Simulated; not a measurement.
Rn XVI, configuration [Kr] 4d10 4f14 5s2 5p4 5d5 (not the ground configuration).

Calculated with a radial shooting solver on a logarithmic mesh with Libxc functionals: scalar-relativistic Kohn-Sham, BLYP, spin-polarised, spherical densities, finite nucleus; open shells are filled with parallel spins first (spin-orbit coupling, left out, can overturn this in heavy ions); Fermi nuclear charge, rms radius 5.6915 fm.

Energy parts (Ry):
| part | energy |
|---|---|
| total | -46940.1834 |
| kinetic | 53808.2777 |
| electron-nucleus | -116187.6301 |
| Hartree | 16258.8831 |
| exchange-correlation | -819.7141 |

Orbitals (lengths in bohr, moments of r in powers of bohr; <r^-3> diverges for s and p1/2):
orbital  occ.  eigenvalue (Ry)  <r^-3>      <r>       <r^4>      <r^2>
1s up       1        -7266.575       -  0.01504   2.784e-07  0.0003153
1s down     1        -7266.540       -  0.01504   2.784e-07  0.0003153
2s up       1        -1341.580       -  0.06325  0.00003933   0.004752
2s down     1        -1341.488       -  0.06325  0.00003933   0.004752
2p up       3        -1141.558   35860  0.05799  0.00003373   0.004117
2p down     3        -1141.468   35860  0.05799  0.00003373   0.004117
3s up       1        -345.4743       -   0.1631    0.001398    0.03046
3s down     1        -345.4212       -   0.1631    0.001397    0.03046
3p up       3        -288.8796    8479   0.1659    0.001596    0.03193
3p down     3        -288.8207    8478   0.1659    0.001595    0.03193
3d up       5        -234.5607   996.7   0.1505    0.001225    0.02648
3d down     5        -234.4809   996.6   0.1505    0.001225    0.02648
4s up       1        -98.71174       -   0.3561     0.02932     0.1430
4s down     1        -98.60054       -   0.3561     0.02928     0.1430
4p up       3        -80.12773    2155   0.3807     0.03962     0.1645
4p down     3        -80.01802    2154   0.3805     0.03944     0.1643
4d up       5        -59.69189   227.6   0.3970     0.05100     0.1814
4d down     5        -59.56391   227.9   0.3964     0.05047     0.1808
4f up       7        -37.41128   48.90   0.4021     0.06591     0.1904
4f down     7        -37.26283   49.18   0.4003     0.06404     0.1884
5s up       1        -35.36042       -   0.7419      0.5183     0.6129
5s down     1        -34.76131       -   0.7387      0.5133     0.6085
5p up       3        -29.51510   520.6   0.8171      0.7711     0.7451
5p down     1        -28.86161   527.1   0.8164      0.7767     0.7451
5d up       5        -22.70269   49.54   0.9232       1.296     0.9565
5d down     0        -22.05913   49.08   0.9299       1.353     0.9726

The highest occupied level is 5d up at -308.89 eV. The electron density at the nucleus is 4.096e+06 e/bohr^3 (large components only). Spin moment in Bohr magnetons: 7. The density falls to 0.001 e/bohr^3 at r = 2.04 bohr. The spin density at the nucleus is -82.72 e/bohr^3 (1s -12.52, 2s -10.75, 3s 4.73, 4s 15.95, 5s -80.12). Summed over all electrons, <r^2> = 15.27 bohr^2, which gives a Langevin (diamagnetic) susceptibility term of -12.1 x 10^-6 cm^3/mol.

Cost: the run behind this needed 0.25 s on one thread of Arm Neoverse V2. The host was shared, so the time is rough.
